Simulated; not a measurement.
Program: an electronic-structure code. Geometries: PBE0-D4/def2-TZVP. ΔE: electronic, gas phase. CBS: MP2 limit from def2 TZ/QZ plus the TZ coupled-cluster correction, frozen cores. DFT in def2-TZVPP. B3LYP here is the variant with VWN-RPA as its local correlation; programs differ in this. Each species was taken in one conformer, which may not be the lowest.

Consider the redistribution: `B[SiH](N)[SiH2]F` + `CNP` → `B[SiH](N)P` + `CN[SiH2]F`.

```tsv
level	ΔE (kJ/mol)	difference from CCSD(T)/CBS
PBE-D4	-149.2	-8.9
r2SCAN-D4	-151.4	-11.1
PBE0-D4	-144.2	-3.9
B3LYP-D4	-130.0	10.3
ωB97X-V	-127.3	13.0
ωB97M-V	-141.5	-1.2
B2PLYP	-135.0	5.3
PBE	-147.2	-6.9
r2SCAN	-151.2	-10.9
PBE0	-142.7	-2.4
B3LYP	-126.4	13.9
HF/def2-TZVPP	-86.1	54.2
MP2/def2-TZVPP	-151.9	-11.6
SCS-MP2/def2-TZVPP	-134.3	6.0
CCSD/def2-TZVPP	-129.5	10.8
CCSD(T)/def2-TZVPP	-139.3	1.0
HF/def2-QZVPP	-86.3	54.0
MP2/def2-QZVPP	-152.6	-12.3
SCS-MP2/def2-QZVPP	-134.8	5.5
HF/CBS(def2)	-86.3	54.0
MP2/CBS(def2)	-153.0	-12.7
CCSD/CBS(def2)	-130.5	9.8
CCSD(T)/CBS	-140.3	0
```

Largest T1 diagnostic among the species: 0.016.

From PBE to PBE0 (25 % exact exchange), in def2-TZVPP and without D4, ΔE moves by +4.5 kJ/mol. The D4 term adds −3.5 kJ/mol with B3LYP and −1.5 kJ/mol with PBE0; it sums over pairs of atoms, weighted by their polarisabilities, and B3LYP, whose exchange is more repulsive, gets the larger term.

CCSD(T)/CBS has its own doubt, a few kJ/mol and more with outer-core shells, so smaller differences from it don't rank the levels.

Wall-clock times of runs on species here (9 to 12 atoms): PBE-D4/def2-TZVPP single point (4 runs), 1.4 to 4.1 s each on 2 to 4 threads; PBE0-D4/def2-TZVP vibrational analysis (3 runs), 58 s to 3.5 min each on 2 threads. They ran on various AMD EPYC, Arm Neoverse and Intel Xeon processors. The hosts were shared with other jobs. The program was a development build.
